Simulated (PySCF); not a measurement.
CH5B, singlet, geometry from GFN2-xTB; PySCF with PBE0/def2-SVP, IEF-PCM(water).

This input is right and runs as meant.

Here is a job for PySCF.
```python
from pyscf import gto, scf, dft, solvent

mol = gto.Mole()
mol.atom = '''
    B    -0.44075724   -0.75569466    0.11250885
    H    -0.01483367   -1.58802239    0.81587872
    H    -1.48355428   -0.91161405   -0.39461340
    C     0.35060097    0.57673827   -0.10311864
    H     0.02676563    1.26975331    0.67704735
    H     0.14387905    1.06964199   -1.05021533
    H     1.42792363    0.47828483    0.00807024
'''
mol.basis = 'def2-svp'
mol.verbose = 4
mol.build()

mf = dft.RKS(mol)
mf.xc = 'pbe0'
mf = mf.PCM()
mf.with_solvent.method = 'IEF-PCM'
mf.with_solvent.eps = 78.3553
mf.kernel()
```

It converges to -65.79401 Eh.

Edit:
```diff
 mf = mf.PCM()
-mf.with_solvent.method = 'IEF-PCM'
+mf.with_solvent.method = 'IEFPCM-SMD'
 mf.with_solvent.eps = 78.3553
```

Question: Predict the outcome of the edited job.

Answer: The model's name is misspelt. The program stops before any SCF cycle: `RuntimeError: Unknown implicit solvent model: IEFPCM-SMD`.

Edit:
```diff
 mf.with_solvent.method = 'IEF-PCM'
-mf.with_solvent.eps = 78.3553
+mf.with_solvent.eps = 1.78
 mf.kernel()
```

Question: What does the program do after this edit?

Answer: The optical dielectric constant of water was typed for the static one. The run ends without an error, but with the wrong result: -65.79328 Eh against -65.79401 Eh for the correct input (0.460 kcal/mol).
